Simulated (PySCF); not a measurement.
**$^{17}$O chemical shifts**

Fast rotation and ring inversion assumed for equivalent nuclei, in vacuum, single conformer, non-relativistic. Shieldings: GIAO PBE0/pcSseg-1; coordinates at the GFN2-xTB level; PySCF 2.14.

Shieldings were converted by a linear fit to measured shifts: $^{17}$O (scatter 10.7 ppm rms, 12.2 ppm with the 3 outliers that the fit left out vs liquid water, solution or neat liquid). Occasional misses reach two or three times the rms, and more in compound classes unlike the fitted ones.

Problem. Give the $^{17}$O shifts of `CO[C@H]1CCC(C#N)=CO1`, `COc1ccc(OC)nc1`, `CN(C)C(=O)[C@H]1C=CC1=O`, `C=C([C@@H](C)C(F)(F)F)[S@@](C)=O`, `COC(F)F`, `CP(C)/C=C\[P@@H](C)=O`.

Solution. 
| compound | environment | δ (ppm) |
| --- | --- | --- |
| [CH3:1][O:2][C@H:3]1[CH2:4][CH2:5][C:6]([C:7]#[N:8])=[CH:9][O:10]1 | O10: ether oxygen | 119.0 |
| [CH3:1][O:2][C@H:3]1[CH2:4][CH2:5][C:6]([C:7]#[N:8])=[CH:9][O:10]1 | O2: ether oxygen | 32.1 |
| [CH3:1][O:2][c:3]1[cH:4][cH:5][c:6]([O:7][CH3:8])[n:9][cH:10]1 | O7: ether oxygen | 70.5 |
| [CH3:1][O:2][c:3]1[cH:4][cH:5][c:6]([O:7][CH3:8])[n:9][cH:10]1 | O2: ether oxygen | 41.1 |
| [CH3:1][N:2]([CH3:3])[C:4](=[O:5])[C@H:6]1[CH:7]=[CH:8][C:9]1=[O:10] | O10: ketone oxygen | 477.7 |
| [CH3:1][N:2]([CH3:3])[C:4](=[O:5])[C@H:6]1[CH:7]=[CH:8][C:9]1=[O:10] | O5: amide-type carbonyl oxygen | 327.2 |
| C=C([C@@H](C)C(F)(F)F)[S@@](C)=O | S=O oxygen | 14.1 |
| COC(F)F | ether oxygen | 42.2 |
| CP(C)/C=C\[P@@H](C)=O | P=O oxygen | 62.3 |

Run times: 6 timed runs behind this (PBE0/pcSseg-1 NMR shielding; inputs of 9 to 20 atoms) took 5.3 s to 1.9 min of wall time each (median 90 s), on one thread of Arm Neoverse N1 or Arm Neoverse V1 (where recorded). Some hosts were shared with other jobs.
